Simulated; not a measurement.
Cu IV, 26 electrons, occupied as [Ne] 3s1.75 3p6 3d8.25 (fractional occupations, a model configuration). Calculated with a radial shooting solver on a logarithmic mesh with Libxc functionals: scalar-relativistic Kohn-Sham, LDA (Slater exchange, Perdew-Zunger correlation), spin-polarised, spherical densities, point nucleus; open shells are filled with parallel spins first.

Normalised radial functions P(r) = r R(r), r in bohr:

```
   r/bohr * 3p up, o 3p down, + 3d up (the largest magnitude, 1.26, reaches the edge; | marks zero, & curves that meet)
 0.004009                             &
 0.004521                             &
 0.005097                             &
 0.005747                             &
 0.006428                             &
 0.007247                             &
 0.008171                             &
 0.009213                             &
  0.01039                             +&
  0.01171                             +&
  0.01321                             +&
  0.01489                             +&
  0.01679                             +&
  0.01893                             + &
  0.02134                             + &
  0.02406                             + &
  0.02713                             +  &
  0.03059                             +   &
  0.03449                             +   &
  0.03889                             +    &
  0.04384                             +     &
  0.04943                             +      &
  0.05574                             |+      &
  0.06284                             |+       &
  0.07085                             |+         &
  0.07925                             |+          &
  0.08936                             | +          &
   0.1007                             |  +          &
   0.1136                             |  +          &
   0.1281                             |   +         &
   0.1444                             |    +        &
   0.1628                             |      +     &
   0.1836                             |       +  &
    0.207                             |       & +
   0.2334                             |   &       +
   0.2631                             &             +
   0.2967                        &    |               +
   0.3345                  &          |                 +
   0.3771             &               |                  +
   0.4252         &                   |                    +
   0.4794     &                       |                     +
   0.5406   &                         |                      +
   0.6095  &                          |                      +
   0.6872   &                         |                     +
   0.7748    &                        |                    +
   0.8736       &                     |                   +
   0.9771          o*                 |                 +
    1.102              &              |               +
    1.242                  &          |             +
    1.401                     &       |          +
    1.579                        &    |        +
     1.78                          &  |      +
    2.007                           & |    +
    2.263                            &|   +
    2.552                            o* +
    2.877                             &+
    3.244                             &+
```

3p up: eigenvalue -119.13 eV, 1 radial node at r = 0.260 bohr, <r> = 0.736 bohr, 90 % of the charge inside 1.13 bohr. 3p down: eigenvalue -116.77 eV, 1 radial node at r = 0.260 bohr, <r> = 0.738 bohr, 90 % of the charge inside 1.14 bohr. 3d up: eigenvalue -50.510 eV, 0 radial nodes, <r> = 0.848 bohr, 90 % of the charge inside 1.44 bohr.

Time and hardware: the run behind this took 0.19 s (wall time) on one thread (processor not recorded).
